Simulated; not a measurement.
Reactions of CH7N3Si, SMILES `N=C[SiH](N)N`.

Calculated with an electronic-structure code (gas phase, PBE0-D4/def2-TZVP geometries, no zero-point term in ΔE). CBS: MP2 limit from def2 TZ/QZ plus the TZ coupled-cluster correction, frozen cores. This one scheme is used for every species, atoms too. Functionals use def2-TZVPP. No spin–orbit coupling; open shells (•) take unrestricted orbitals. Spin–orbit coupling would lower the free atoms: a little for C, Si. Each species was taken in one conformer, which may not be the lowest.

```
                                               reaction  B2PLYP (kJ/mol)  CCSD(T)/CBS(def2) (kJ/mol)
`N=C[SiH](N)N` + `F[SiH3]` → `N[SiH](N)F` + `N=C[SiH3]`              -26                         -24
           `N=C[SiH](N)N` + HCl → `N[SiH](N)Cl` + `C=N`             -122                        -119
            `N=C[SiH](N)N` + NH₃ → `N[SiH](N)N` + `C=N`              -71                         -68
                      `N=C[SiH](N)N` → `N[Si]N` + `C=N`              110                         122
            `N=C[SiH](N)N` + H–F → `N=C[SiH](N)F` + NH₃              -95                         -87
                `N=C[SiH](N)N` → C• + 7 H• + 3 N• + Si•             4323                        4365
      `N=C[SiH](N)N` + `BBCl` → `N[SiH](N)Cl` + `BBC=N`              -31                         -29
            `N=C[SiH](N)N` + H₂S → `N[SiH](N)S` + `C=N`              -72                         -72
  `N=C[SiH](N)N` + silanol → `N[SiH](N)O[SiH3]` + `C=N`             -140                        -139
```

Largest T1 diagnostic: 0.015, for `BBC=N`.

Wall times of runs on species here (2 to 13 atoms): PBE0-D4/def2-TZVPP single point (18 runs), 0.15 to 5.5 s each on 2 to 4 threads, plus one NVIDIA H100 GPU for one of the runs; PBE0-D4/def2-TZVP vibrational analysis (16 runs), 1.2 s to 3.1 min each on 2 to 4 threads. They ran on various AMD EPYC and Arm Neoverse processors (where recorded). Some hosts and some GPUs were shared, and the program was a development build.
